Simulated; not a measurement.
Valence configurations of neutral nobelium (all share [Rn]). Method: scalar-relativistic Kohn-Sham, PBE, spin-unpolarised, spherical densities, point nucleus; computed with a radial shooting solver on a logarithmic mesh with Libxc functionals. Energies are relative to 5f14 7s2; eigenvalues in eV.

| valence | E (eV) | e(5f) | e(6d) | e(7p) | e(7s) |
|---|---|---|---|---|---|
| 5f14 7s2 | 0.000 | -5.779 | - | - | -4.128 |
| 5f14 6d1 7s1 | 3.866 | -6.226 | -0.649 | - | -4.522 |
| 5f14 6d1 7p1 | 7.374 | -7.708 | -1.566 | -1.760 | - |
| 5f14 7p2 | 7.446 | -9.688 | - | -2.300 | - |
| 5f13 6d1 7s2 | 7.697 | -11.057 | -1.399 | - | -5.082 |
| 5f13 6d2 7s1 | 11.398 | -10.671 | -1.311 | - | -5.036 |
| 5f13 6d3 | 15.129 | -10.450 | -1.321 | - | - |
| 5f12 6d2 7s2 | 19.374 | -15.893 | -2.327 | - | -5.601 |
| 5f12 6d3 7s1 | 22.707 | -15.133 | -1.990 | - | -5.387 |
| 5f10 6d4 7s2 | 54.528 | -25.536 | -4.048 | - | -6.261 |

NIST lists [Rn] 5f14 7s2 as the ground configuration; this level of theory agrees among the configurations tried. The energies are those of spherical spin-averaged densities, not of single terms.

Timing: 10 timed runs behind this took 0.27 to 0.32 s of wall time each (median 0.29 s), on one thread of Arm Neoverse N1. The hosts were shared with other jobs.
